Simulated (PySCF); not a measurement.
## Dipole response of Po²⁺ (polonium, charge +2)

[Xe] 4f14 5d10 6s2 6p2, high-spin 3P determinant. Computed with PySCF 2.14 in ANO-RCC-VTZP, with scalar relativity by spin-free X2C-1e. Coupled (time-dependent) response in atomic units; α is the mean over directions. The basis has no added diffuse functions, which lowers α and C₆.

```csv
method,mean α (bohr³),"α xx, yy, zz",C₆ (like pair),S(−4)
TPSSh,15.56,"14.60, 16.04, 16.04",125.4,45.54
```

S(−4) is the Cauchy moment in α(ω) = α(0) + S(−4) ω² + …

Spin-orbit coupling is absent.

α(iu) at TPSSh:

```tsv
u (hartree)	α(iu) (bohr³)
0	15.56
0.0500	15.45
0.100	15.12
0.200	13.97
0.300	12.46
0.500	9.508
0.750	6.844
1.00	5.171
1.50	3.343
2.00	2.393
3.00	1.428
5.00	0.6806
```

A single London oscillator, α(iu) = α/(1 + u²/ω²), gives C₆ = (3/4) ω α². Matching the computed C₆ needs ω = 4 × 125.4 / (3 × 15.56²) = 0.691 hartree.

For an ion, C₆ is the dispersion term alone; charge-induced terms of lower order in 1/R come first.

The components differ because the open shell of this determinant is not spherical; for a pure term their mean is the scalar polarisability.

Spin-orbit coupling is strong in this species (close to jj coupling), so the high-spin LS determinant is a model state, not a physical level.
